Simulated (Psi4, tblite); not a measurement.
Interaction energy of ClF ··· C6H6 (SMILES FCl and c1ccccc1). Monomers: optimised at B3LYP-D3(BJ) (def2-TZVP), held rigid. Orientation: a higher rigid-body minimum at GFN2-xTB. R is the distance of the centres of mass, along which the second monomer moves.

Geometry at R = 3.28 Å (first 2 atoms: monomer A):
```
14

F      0.8205     0.0000     0.0000
Cl    -0.8205     0.0000     0.0000
C     -2.4808    -1.3649     2.7447
C     -2.1994    -0.0797     3.1947
C     -0.8843     0.2972     3.4431
C      0.1499    -0.6103     3.2418
C     -0.1317    -1.8954     2.7918
C     -1.4468    -2.2725     2.5434
H     -3.5045    -1.6588     2.5513
H     -3.0041     0.6272     3.3516
H     -0.6653     1.2978     3.7934
H      1.1736    -0.3163     3.4353
H      0.6729    -2.6023     2.6349
H     -1.6657    -3.2731     2.1931
```

Levels: GFN2-xTB (tblite); SAPT0/jun-cc-pVDZ, frozen core (Psi4).

Interaction energies in kcal/mol; the last columns give the difference from SAPT0:

```tsv
R / Å	GFN2-xTB	SAPT0/jun-cc-pVDZ	GFN2-xTB − SAPT0/jun-cc-pVDZ
2.70	1.65	10.00	-8.35
2.90	-1.21	3.74	-4.95
3.10	-2.16	0.66	-2.82
3.28	-2.32	-0.61	-1.71
3.45	-2.25	-1.10	-1.15
3.66	-2.03	-1.23	-0.80
3.99	-1.62	-1.05	-0.57
4.27	-1.28	-0.84	-0.45
4.82	-0.76	-0.50	-0.26
5.52	-0.37	-0.27	-0.10
6.48	-0.14	-0.13	-0.01
7.77	-0.04	-0.06	0.02
```

GFN2-xTB is furthest from SAPT0/jun-cc-pVDZ at 2.70 (-8.35 kcal/mol, below); its mean absolute difference over the points is 1.77 kcal/mol.
